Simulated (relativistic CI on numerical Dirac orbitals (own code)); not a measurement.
# Sg V: sensitivity of the levels to the model

Base calculation: Dirac-Coulomb-Breit CI, orbitals from a KLI potential per configuration, model QED, valence Slater integrals scaled by 0.85, P86 correlation energy added to each configuration.

Configuration list (outside the closed core [Xe] 4f14 5d10 5f14 6s2): 6p⁶6d², 6p⁶6d7s, 6p⁶7s², 6p⁶6d7p, 6p⁶6d6f, 6p⁶7s7p, 6p⁶6d6g, 6p⁶6d7d, 6p⁶6f², 6p⁶6d8s, 6p⁶6d8p, 6p⁶7s8s, 6p⁶7p², 6p⁶6f7s, 6p⁵6d³, 6p⁶6d8d. Levels of other configurations are missing.

The lowest level and the first level of each name with at least 55 % of one term (blank where a level has no safe partner in the second run):

```csv
Level,Base (cm⁻¹),Shift (cm⁻¹)
6p⁶6d² ³F2,0.0,0.0
6p⁶6d² ³F3,11349.7,+79.6
6p⁶6d² ³P0,12516.8,-1263.2
6p⁶6d² ³F4,18431.1,-403.7
6p⁶6d² ³P1,20372.6,-953.6
6p⁶6d7s ³D1,24670.3,-352.7
6p⁶6d² ¹G4,29768.0,-918.8
6p⁶6d7s ³D3,38058.1,-295.1
6p⁶6d² ¹S0,41968.4,-1190.1
6p⁶6d7s ¹D2,49595.0,-1975.4
6p⁶7s² ¹S0,63875.5,-1753.4
6p⁶6d7p ³F°2,85529.1,+136.0
6p⁶6d7p ³F°3,103723.1,-210.1
6p⁶7s7p ³P°0,108096.7,+587.4
6p⁶7s7p ³P°1,114662.6,-15.4
6p⁶6d7p ³P°0,128106.0,-1134.4
6p⁶6d7p ³F°4,136293.7,-372.6
6p⁶7s7p ³P°2,148152.9,-119.5
6p⁶7s7p ¹P°1,167380.2,-2581.7
6p⁶7p² ³P0,187575.0,-541.2
6p⁶6d8s ³D1,193281.5,-374.3
6p⁶6d8s ³D2,194408.9,-561.3
```

At this charge configurations can still be misplaced by up to about 7 % of their energy. Levels and lines within the n = 5 or 6 shells can be off by up to 10 % or somewhat more, and those that change n by about 2 %, since core polarisation is missing.

Question: One thing was changed in a second run, which moved the levels as shown. Which?
A. QED terms removed
B. configuration mixing switched off
C. Breit term removed
D. valence Slater integrals scaled by 0.75
E. Slater integrals left unscaled

Answer: D. Valence Slater integrals scaled by 0.75. Scaling acts on the splittings between terms and on the mixing, and leaves the fine structure of pure LS terms nearly alone; in jj coupling it moves the levels of one term differently.

LS names give the leading component of a level, which can be under half, so a name can repeat, a term be missing and a line seem to break the LS rules.

Cost: two timed runs behind this took 2.8 s of wall time each, on one thread (processor not recorded).
